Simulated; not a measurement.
C3H10BN (`BNC(C)C`). The species carries charge 0 and has multiplicity 1. Geometry: relaxed with PBE0-D4/def2-TZVP. It is one conformer, not always the lowest.

```xyz
15

B    -1.089    1.778    0.946
N    -0.613    0.493    0.766
C     0.209    0.001   -0.326
C     1.544   -0.511    0.193
C    -0.528   -1.067   -1.118
H    -0.817    2.617    0.133
H    -1.761    2.017    1.908
H    -0.839   -0.220    1.446
H     0.390    0.862   -0.976
H     2.177   -0.853   -0.630
H     2.075    0.271    0.737
H     1.396   -1.358    0.872
H    -1.471   -0.680   -1.507
H     0.077   -1.417   -1.958
H    -0.751   -1.933   -0.486
```

What is the dipole moment at B3LYP/def2-TZVPP? (An estimate is asked.)

Computed: 2.10 D, with components (0.82, -1.89, -0.45) D in this frame, pointing from negative to positive charge.

And with PBE, r2SCAN, ωB97M-V? (An estimate is asked.)

The calculation gave: PBE 2.24 D, r2SCAN 2.17 D, ωB97M-V 2.09 D.

Give the Mulliken charges with B3LYP, r2SCAN, PBE in def2-TZVPP. (An estimate is asked.)

Computed: 
```tsv
atom	B3LYP	r2SCAN	PBE
B1	-0.15	-0.07	-0.16
N2	-0.15	-0.18	-0.09
C3	0.14	0.20	0.14
C4	-0.25	-0.15	-0.26
C5	-0.25	-0.15	-0.25
H6	0.00	-0.03	-0.02
H7	0.00	-0.03	-0.01
H8	0.13	0.15	0.14
H9	0.05	0.01	0.05
H10	0.07	0.04	0.07
H11	0.09	0.06	0.09
H12	0.07	0.03	0.07
H13	0.09	0.06	0.09
H14	0.07	0.04	0.07
H15	0.07	0.03	0.07
```

B3LYP here is the variant with VWN-RPA as its local correlation; programs differ in this.

Wall times of runs on this molecule (15 atoms): PBE0-D4/def2-TZVPP single point, 2.7 s; B97M-V/def2-TZVPP single point, 8.5 s; wB97M-V/def2-TZVPP single point, 11 s; PBE0-D4/def2-TZVP relaxation, 14 s; PBE0-D4/def2-TZVP vibrational analysis, 2.9 min. They ran on 4 threads of Arm Neoverse V2. The hosts were shared, and the program was a development build.
